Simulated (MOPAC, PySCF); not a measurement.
[Zn(OCH3)2], neutral singlet in the gas phase. 

Cartesian coordinates (Å):
```xyz
11

Zn     0.2043     0.5337    -0.1123
O      1.8669     0.1876     0.4285
C      2.1885    -0.7346     1.4363
H      3.2948    -0.7409     1.5750
H      1.8942    -1.7886     1.1999
H      1.7463    -0.4912     2.4355
O     -1.2852     1.1328    -0.8864
C     -2.5701     0.6489    -0.5958
H     -2.7089    -0.4392    -0.8193
H     -3.3090     1.1962    -1.2265
H     -2.8859     0.8041     0.4669
```
Charge 0, multiplicity 1.

All levels are single points at this geometry (PBE-D3(BJ)/def2-SVP); Pople sets use spherical d functions. Orbital energies aren't observables, and empty levels follow the basis.

```csv
level,HOMO (eV),LUMO (eV),gap (eV),dipole (D),"vertical IE, Delta-SCF (eV)"
B3LYP-D3(BJ)/def2-TZVP in PySCF,-7.09,-1.51,5.58,2.09,–
PBE-D3(BJ)/def2-TZVP in PySCF,-5.78,-2.07,3.71,1.92,–
TPSSh-D3(BJ)/def2-TZVP in PySCF,-6.46,-1.52,4.94,2.02,–
B3LYP/3-21G in PySCF,-6.29,-1.05,5.23,2.46,–
B3LYP/6-31G* (LANL2DZ on Zn) in PySCF,-6.66,-1.31,5.36,2.08,8.87
BP86/6-31G* (LANL2DZ on Zn) in PySCF,-5.46,-1.95,3.52,1.90,–
SVWN5/6-31G* (LANL2DZ on Zn) in PySCF,-5.48,-2.15,3.33,2.03,–
HF/3-21G in PySCF,-10.64,1.58,12.22,3.05,–
AM1 in MOPAC,-10.48,0.04,10.52,2.53,–
```
